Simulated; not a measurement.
`[SiH3][N]([SiH3])[ZnH]` + silanol → `[SiH3][O][ZnH]` + `[SiH3]N[SiH3]` at 500 K and 1 bar (ligand exchange at a Zn–N bond).

Computed with an electronic-structure code on PBE0-D4/def2-TZVP structures; ΔE is electronic, products minus reactants. CBS: MP2 limit from def2 TZ/QZ plus the TZ coupled-cluster correction, frozen cores. This one scheme is used for every species. Scalar relativity is left out up to krypton.

```csv
species,CCSD(T)/CBS energy (Eh),H − E (kJ/mol),S (J/(mol·K))
`[SiH3][N]([SiH3])[ZnH]`,-2415.49005,216.7,444.7
`O[SiH3]`,-366.69042,127.4,292.9
`[SiH3][O][ZnH]`,-2145.08513,128.8,378.8
`[SiH3]N[SiH3]`,-637.10515,215.9,394.9
```

H − E and S are ideal-gas, rigid-rotor, harmonic terms from PBE0-D4/def2-TZVP, for one conformer and one mirror image of each species. 1 Eh = 2625.50 kJ/mol, R = 8.31446 J/(mol·K).

By hand: ΔE, ΔH, ΔS and ΔG.

ΔE = (-2145.08513) + (-637.10515) − (-2415.49005) − (-366.69042) = -0.00981 Eh = -25.8 kJ/mol. Δ(H − E) = 128.8 + 215.9 − 216.7 − 127.4 = 0.6, so ΔH = -25.2 kJ/mol. ΔS = 378.8 + 394.9 − 444.7 − 292.9 = 36.1 J/(mol·K). ΔG = -25.2 − 500 × (36.1)/1000 = -43.2 kJ/mol.

By hand: the equilibrium constant, and the temperature at which ΔG would vanish if ΔH and ΔS stayed fixed.

log₁₀ K = −ΔG/(RT ln 10) = 4.5. ΔH and −TΔS have one sign here, so there is no such temperature.

TΔS isn't small against ΔH here. A doubt of 5 kJ/mol in ΔE shifts log₁₀ K by 0.5 here. Other conformers and mirror images would add mixing entropy, several J/(mol·K) or more a flexible species. Modes under 60 cm⁻¹, often nearly free rotors, make the harmonic entropy too high. These are equilibria of isolated gas molecules and say nothing of rates. Largest T1 diagnostic: 0.016 (customary marks: 0.02 for closed shells, 0.045 for open ones).

Wall-clock times of runs on species here (6 to 11 atoms): PBE0-D4/def2-TZVP relaxation (4 runs), 6 to 63 s each; PBE0-D4/def2-TZVP vibrational analysis (4 runs), 22 s to 2.8 min each. They ran on 2 to 4 threads of Arm Neoverse V2 (where recorded). Some hosts were shared, so the times are rough. The program was a development build.
